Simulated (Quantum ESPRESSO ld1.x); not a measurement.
Th7+, configuration [Hg] 6p3.

Method: scalar-relativistic Kohn-Sham, LDA (Slater exchange, Perdew-Zunger correlation), spin-polarised, spherical densities, point nucleus; open shells are filled with parallel spins first; computed with ld1.x of Quantum ESPRESSO 7.5.

Energy parts (eV):
total: -719028.0
kinetic: 838935.1
electron-nucleus: -1808007.0
Hartree: 261951.9
exchange-correlation: -11908.0

Orbitals (lengths in bohr, moments of r in powers of bohr; r(90%) holds 90 % of the orbital's charge):
orbital,occ.,eigenvalue (eV),r(90%)
1s up,1,-110062,0.0260
1s down,1,-110062,0.0260
2s up,1,-20475.2,0.0924
2s down,1,-20475.2,0.0924
2p up,3,-17145.9,0.0897
2p down,3,-17145.8,0.0897
3s up,1,-5190.83,0.224
3s down,1,-5190.73,0.224
3p up,3,-4261.86,0.234
3p down,3,-4261.75,0.234
3d up,5,-3429.66,0.220
3d down,5,-3429.55,0.220
4s up,1,-1363.35,0.475
4s down,1,-1363.19,0.475
4p up,3,-1059.67,0.515
4p down,3,-1059.50,0.515
4d up,5,-745.389,0.549
4d down,5,-745.211,0.549
4f up,7,-408.684,0.576
4f down,7,-408.500,0.575
5s up,1,-361.491,0.982
5s down,1,-361.106,0.982
5p up,3,-268.369,1.11
5p down,3,-267.932,1.11
5d up,5,-168.232,1.34
5d down,5,-167.534,1.33
6s up,1,-119.749,2.04
6s down,1,-117.370,2.04
6p up,3,-93.9034,2.37
6p down,0,-91.2293,2.37

The highest occupied level is 6p up at -93.903 eV. For comparison, the ionisation energy in NIST's Atomic Spectra Database is 95 eV (theoretical). In exact Kohn-Sham theory the highest level is minus the ionisation energy, but local and semilocal functionals leave it too shallow, through self-interaction and a potential that decays too fast; potentials with the right tail come closer. The density falls to 0.001 e/bohr^3 at r = 3.09 bohr.

Beside tabulated values, note that scalar-relativistic runs lack spin-orbit coupling.

The run behind this took 0.99 s on one thread (processor not recorded).
